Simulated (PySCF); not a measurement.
A series of derivatives of C1C[SiH2]N[SiH2]1

Parent skeleton `[CH2:1]1[CH2:2][SiH2:3][NH:4][SiH2:5]1`; one hydrogen on atom 1 is replaced by X. Hydrogens on one atom are averaged.

[PySCF 2.14: coordinates at the PBE0-D3(BJ)/def2-SVP level; PBE0/pcSseg-1 with gauge-including orbitals; non-relativistic; fast rotation and ring inversion assumed for equivalent nuclei; one conformer; isolated molecule]

δ = σ(ref) − σ, references computed at the same level: $^{13}$C (σref 184.41) and $^{29}$Si (σref 351.99) and $^{1}$H (σref 31.27) vs TMS; $^{15}$N (σref 265.67) against NH3.

Parent (X = H): C1 6.0, C2 6.0, Si3 -18.6, N4 8.2, Si5 -18.6, H(C1) 1.03, H(C2) 1.03, H(Si3) 4.87, H(Si5) 4.87 ppm. Effects are Δδ = δ(X) − δ(H), positive for deshielding.

Task: Give Δδ (ppm) for X = OGeH3, SO2CH3, CH=NH, CH=NMe, CCl3, N-pyrrolyl, B(OH)2, N(SiH3)2, cBu.

Result: 
| X | SMILES | C1 | C2 | Si3 | N4 | Si5 | H(C1) | H(C2) | H(Si3) | H(Si5) |
| --- | --- | --- | --- | --- | --- | --- | --- | --- | --- | --- |
| OGeH3 | [GeH3][O][C@H]1C[SiH2]N[SiH2]1 | +62.9 | +12.5 | -2.9 | -0.5 | -4.2 | +2.97 | +0.37 | +0.08 | -0.08 |
| SO2CH3 | CS(=O)(=O)[C@H]1C[SiH2]N[SiH2]1 | +48.0 | +2.8 | +4.2 | +3.5 | -1.1 | +1.84 | +0.30 | +0.17 | +0.20 |
| CH=NH | [H]/N=C\[C@H]1C[SiH2]N[SiH2]1 | +33.1 | +5.1 | +1.8 | +0.6 | -1.9 | +0.77 | +0.17 | +0.08 | -0.12 |
| CH=NMe | C/N=C/[C@@H]1C[SiH2]N[SiH2]1 | +26.5 | +5.0 | +1.7 | +0.7 | -1.7 | +1.51 | +0.09 | +0.11 | -0.13 |
| CCl3 | ClC(Cl)(Cl)[C@H]1C[SiH2]N[SiH2]1 | +46.6 | +6.5 | +3.9 | +3.8 | -1.5 | +1.58 | +0.49 | +0.15 | +0.15 |
| N-pyrrolyl | c1ccn([C@@H]2C[SiH2]N[SiH2]2)c1 | +40.0 | +13.3 | -2.0 | +0.3 | -6.2 | +2.70 | +0.52 | +0.13 | +0.08 |
| B(OH)2 | OB(O)[C@@H]1C[SiH2]N[SiH2]1 | +2.9 | +2.1 | +2.3 | +1.7 | +2.0 | -0.53 | +0.29 | +0.02 | -0.06 |
| N(SiH3)2 | [SiH3]N([SiH3])[C@@H]1C[SiH2]N[SiH2]1 | +38.0 | +7.5 | -3.6 | -1.0 | -12.8 | +1.75 | +0.47 | +0.07 | +0.14 |
| cBu | C1CC([C@@H]2C[SiH2]N[SiH2]2)C1 | +25.6 | +6.2 | +0.9 | +0.4 | +1.3 | -0.08 | -0.18 | +0.06 | -0.10 |

Task: Which position responds most, and to which substituents?

Result: C1: from +2.9 ppm with B(OH)2 to +62.9 ppm with OGeH3.

Experimental scales use liquid or dissolved standards, which lie at an offset from isolated NH3 (liquid NH3: subtract about 20 ppm).

Cost: 10 timed runs behind this (PBE0/pcSseg-1 NMR shielding; inputs of 14 to 24 atoms) needed 16 s to 2.1 min of wall time each (median 74 s), on one thread of various Arm Neoverse processors (where recorded). Some hosts were shared with other jobs.
